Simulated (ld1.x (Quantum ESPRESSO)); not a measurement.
Before and after: TM semilocal potential for Np

```
Element                 : neptunium
Generator               : ld1.x (Quantum ESPRESSO) 7.5
Type                    : norm-conserving Troullier–Martins (semilocal form)
Functional              : PBE
Relativity              : scalar-relativistic
Frozen core             : [Xe] 4f14 5d10 6s2
Valence charge          : 13
Reference configuration : 5f4 6p6 6d1.5 7s1.5 7p0
Partial waves           : 7s (bound): rc 3.15 bohr; 6p (bound): rc 2.05 bohr; 6d (bound): rc 3.30 bohr; 5f (bound): rc 1.15 bohr
Local potential         : the f channel
Core correction         : none
```

All-electron outer shells of the reference configuration (PBE, scalar-relativistic, ld1.x):

```csv
shell,level (eV),outermost node (bohr),outermost maximum (bohr)
5d,-104.23,0.42,0.78
6s,-49.50,0.76,1.32
6p,-23.58,0.87,1.58
7s,-4.14,1.71,3.42
5f,-3.85,0.43,1.02
6d,-2.03,1.05,2.38
7p,-1.08,2.18,5.04
```

Change: wave 5f (bound): rc 1.15 bohr becomes 5f (bound): rc 1.02 bohr.

Cutoffs: the cutoffs (Ry, on a coarse ladder) from which the occupation-weighted sum of valence levels, in a spherical-Bessel basis at the reference potential, stays within 10 and 1 mRy of its value at 400 Ry; they do not see the model core or the augmentation charge, which bear on the density cutoff. Errors are all-electron minus pseudo energies relative to the spin-unpolarised reference configuration.

Q: Predict the effect on cutoff, ghosts and configuration errors.

A: The potential gets harder (140 Ry and 160 Ry → 160 Ry and 200 Ry); the errors of the 7 common tests hardly move; neither file shows a bound ghost. A smaller radius makes the pseudo-wave follow the all-electron one further in, where it bends more sharply, so more plane waves are needed. A semilocal file is local in each channel, so a ghost entry of none says nothing of the separable form that plane-wave codes build from it.

```tsv
quantity	base	changed
cutoff, loose	140 Ry	160 Ry
cutoff, tight	160 Ry	200 Ry
loose cutoff by channel (10 mRy a level)	s 6 Ry, p 21 Ry, d 8 Ry, f 120 Ry	s 6 Ry, p 21 Ry, d 8 Ry, f 140 Ry
bound ghosts	none	none
error for 5f4 6p6 6d1 7s2 7p0, meV [ΔE -1.04 eV]	-0.5	-0.5
error for 5f4 6p6 6d1 7s1 7p0, meV [ΔE 5.78 eV]	+0.2	+0.2
error for 5f4 6p6 6d1 7s0 7p0, meV [ΔE 18.03 eV]	-5.6	-5.5
error for 5f4 6p6 6d0 7s0 7p0, meV [ΔE 36.38 eV]	+21	+21
error for 5f4 6p5 6d1 7s2 7p0, meV [ΔE 27.38 eV]	-62	-62
error for 5f3 6p6 6d2 7s1 7p0, meV [ΔE 9.49 eV]	+26	+27
error for 5f3 6p6 6d2 7s2 7p0, meV [ΔE 2.21 eV]	-50	-49
s: phases at 3.62 bohr within 0.05 rad from the reference energy up to (Ry; the scan ends near 5)	1.3	1.3
p: phases at 3.62 bohr within 0.05 rad from the reference energy up to (Ry; the scan ends near 5)	0.2	0.2
d: phases at 3.62 bohr within 0.05 rad from the reference energy up to (Ry; the scan ends near 5)	1.5	1.5
f: phases at 3.62 bohr within 0.05 rad from the reference energy up to (Ry; the scan ends near 5)	to the end of the scan	to the end of the scan
```

Time and hardware: of two timed runs behind this, the shorter took 2.5 s of wall time and the longer 4.8 s, on one thread (processor not recorded).
